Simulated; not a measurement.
Basis sets compared for `C#Cc1ccc(C#Cc2ccccc2)cc1`. Total charge 0; singlet. Geometry PBE-D4/def2-SVP. The program on 2 threads of AMD EPYC 7R13 on a shared host and a share (18 GiB) of an NVIDIA H100 80GB HBM3; times are rough, and most runs start from earlier orbitals.

```
atom   x (Å)   y (Å)   z (Å)
  C1   3.995   5.629   0.164
  C2   3.285   4.630   0.135
  C3   2.459   3.466   0.101
  C4   1.118   3.543  -0.353
  C5   0.311   2.406  -0.386
  C6   0.813   1.147   0.035
  C7  -0.012  -0.016   0.001
  C8  -0.725  -1.020  -0.029
  C9  -1.551  -2.185  -0.064
 C10  -1.593  -3.006  -1.220
 C11  -2.404  -4.146  -1.248
 C12  -3.185  -4.490  -0.133
 C13  -3.151  -3.684   1.017
 C14  -2.344  -2.541   1.056
 C15   2.155   1.071   0.489
 C16   2.962   2.209   0.523
 H17   4.622   6.510   0.190
 H18   0.720   4.514  -0.680
 H19  -0.727   2.474  -0.740
 H20  -0.979  -2.733  -2.090
 H21  -2.426  -4.775  -2.151
 H22  -3.821  -5.387  -0.159
 H23  -3.762  -3.949   1.894
 H24  -2.315  -1.907   1.955
 H25   2.553   0.100   0.817
 H26   4.001   2.140   0.877
```

Single mean-field runs in def2-TZVP are fitted with def2-universal-jkfit.

Binding counts from free atoms (C triplet, H doublet) in the same basis, without a counterpoise term.

```
           level  functions  energy (Eh)  HOMO (eV)  LUMO (eV)  binding per atom (eV)  wall time
 PBE-D4/def2-SVP        274    -614.4108      -5.56      -2.32                   5.66      3.3 s
PBE0-D4/def2-SVP        274    -614.4540      -6.51      -1.60                   5.53      3.6 s
```

Problem. Estimate the rows for PBE-D4/def2-TZVP, PBE0-D4/def2-TZVP (with forces).

Solution. 
```
                          level  functions  energy (Eh)  HOMO (eV)  LUMO (eV)  binding per atom (eV)  wall time
               PBE-D4/def2-TZVP        556    -615.0571      -5.63      -2.42                   5.57      3.2 s
PBE0-D4/def2-TZVP (with forces)        556    -615.0936      -6.53      -1.67                   5.44      3.7 s
```
